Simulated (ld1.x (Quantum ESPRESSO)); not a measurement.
# Np (Z = 93): TM pseudisation with LDA (PZ), scalar-relativistic reference atom.

* Element: Np (Z = 93)
* Generator: ld1.x (Quantum ESPRESSO) 7.5
* Type: norm-conserving Troullier–Martins (Kleinman–Bylander form)
* Functional: LDA (PZ)
* Relativity: scalar-relativistic
* Frozen core: [Xe] 4f14 5d10
* Valence charge: 15
* Reference configuration: 5f4 6s2 6p6 6d1 7s0 7p0 (charge +2)
* Partial waves: 6p (bound): rc 2.95 bohr; 6d (bound): rc 3.05 bohr; 5f (bound): rc 1.40 bohr; 6s (bound): rc 2.50 bohr
* Local potential: the s channel
* Core correction: Bessel-smoothed model core inside 1.40 bohr

Poles of the logarithmic derivatives, all-electron (AE) and pseudo (PS). s: poles at -4.7, 0.5 (AE) and -4.7, -0.7, 3.7 (PS) Ry. p: poles at -2.6, 2.0 (AE) and -2.6, 1.2 (PS) Ry. d: poles at -0.5, 4.3 (AE) and -0.5, 3.5 (PS) Ry. f: poles at -1.2, 2.1 (AE) and -1.3, 1.8 (PS) Ry. Test radius 3.32 bohr.

- Cutoffs needed: 110 Ry and 140 Ry (the cutoffs (Ry, on a coarse ladder) from which the occupation-weighted sum of valence levels, in a spherical-Bessel basis at the reference potential, stays within 10 and 1 mRy of its value at 400 Ry)
- Ghost test: no extra level below or beside the all-electron valence levels (p, d, f, s tested) (spherical-Bessel basis up to 400 Ry, 20 bohr box)
- Configuration tests: 1 of 9 tests not solved or not reliable; not counted: 5f4 6s2 6p6 6d1 7s2 7p0 (solver errors, printed error -1615 eV)

Run time: the run behind this took 6.8 s of wall time on one thread (processor not recorded).
